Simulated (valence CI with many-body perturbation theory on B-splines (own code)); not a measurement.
# No XXX: what the settings do

Computed by valence CI with perturbative core correlation (CI+MBPT): five valence electrons over a frozen Dirac-Fock core [Xe] 4f14, radial functions for each j: 6 s, 6 p, 5 d, 5 f, 1 g, with the one-electron correlation potential Σ1 (screened to all orders), the two-electron term Σ2, the three-electron term Σ3, Breit, model QED; selected single and double excitations, second order for the rest, scaled by the run's own slope (own B-spline code, finite nucleus).

No measured spectrum was set against this ion. As an estimate, large intervals hold to a few tenths of a per cent, small ones and those within an open d or f shell to about a per cent. Only levels of the ground parity were solved; by the run's estimate the other parity begins above the list, which can be wrong where configurations are misplaced.

The reference run has the lowest level (5d3/2^4 5d5/2) J=5/2 and an ionisation energy of 876.102 eV. Its largest variational space holds 9998 state functions.

Levels are named by their leading jj configuration (3d3/2^4 stands for four electrons in 3d with j = 3/2), which in mixed levels can hold well under half, so a name can repeat and another be missing. Letters in brackets count levels of one name in rising energy.

Changed runs:
A. Breit term on → off; core polarisation of operators on → off
B. lowest core n in screening and Σ2 4 → 1
C. box radius (bohr) 6.2816 → 3.29; Breit term on → off
D. scale of Σ1 1 → 2 (bad on purpose)

Excitation energies of the reference run in cm⁻¹, and shifts in cm⁻¹:

```
                      Level  Reference       A       B       C       D
(5d3/2^3 5d5/2^2) J=5/2 [a]     141150   +2430     +17   +2431   +1631
(5d3/2^3 5d5/2^2) J=7/2 [a]     166810   +2517     +21   +2518   +1618
(5d3/2^3 5d5/2^2) J=3/2 [a]     169999   +2362     +23   +2363   +1619
   (5d3/2^3 5d5/2^2) J=11/2     173307   +2796     +22   +2797   +1630
    (5d3/2^3 5d5/2^2) J=9/2     182295   +2657     +15   +2659   +1642
(5d3/2^3 5d5/2^2) J=5/2 [b]     189259   +2554    +7.9   +2556   +1656
    (5d3/2^3 5d5/2^2) J=1/2     196415   +2489     +14   +2491   +1691
(5d3/2^3 5d5/2^2) J=7/2 [b]     198647   +2545    +8.6   +2546   +1640
(5d3/2^3 5d5/2^2) J=3/2 [b]     235170   +2453     +12   +2455   +1704
(5d3/2^2 5d5/2^3) J=5/2 [a]     306173   +4768     +44   +4770   +3210
(5d3/2^2 5d5/2^3) J=7/2 [a]     325265   +4955     +35   +4957   +3251
   (5d3/2^2 5d5/2^3) J=11/2     329628   +5210     +38   +5212   +3259
     Ionisation energy (eV)    876.102  +0.346  -0.008  +0.349  +2.216
```

Run times: 5 timed runs behind this took 78 s to 2.4 min of wall time each (median 83 s), on one thread of Arm Neoverse V2. The hosts were shared, so the times are rough.
